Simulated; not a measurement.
Correlation energies from several functionals, in hartree. Species: Am [Rn] 5f7 7s2; C5+ 1s1. All-electron calculation, non-relativistic Kohn-Sham, PBE, spin-polarised, spherical densities, point nucleus. Program: a radial shooting solver on a logarithmic mesh with Libxc functionals. Every spin shell is full or empty, so the densities are truly spherical. Functionals are evaluated on that one density, not self-consistently.

| functional | Am | C5+ |
|---|---|---|
| PW92 | -10.017 | -0.042930 |
| VWN5 | -10.056 | -0.042858 |
| PZ | -10.021 | -0.043184 |
| Wigner | -5.0428 | 0 |
| Chachiyo | -9.9052 | -0.042494 |
| PBE | -5.9723 | -0.0061833 |
| PBEsol | -6.6658 | -0.0087103 |
| LYP | -5.1573 | 0 |
| PW91 | -6.3962 | -0.0085345 |
| AM05 | -9.4709 | -0.037465 |
| OP (B88) | -5.0639 | 0 |
| TPSS | -5.9702 | 0 |
| revTPSS | -6.0185 | 0 |
| Tao-Mo | -5.8558 | 0 |

Run times: of two timed runs behind this, the shorter took 0.1 s of wall time and the longer 0.49 s, on one thread (processor not recorded).
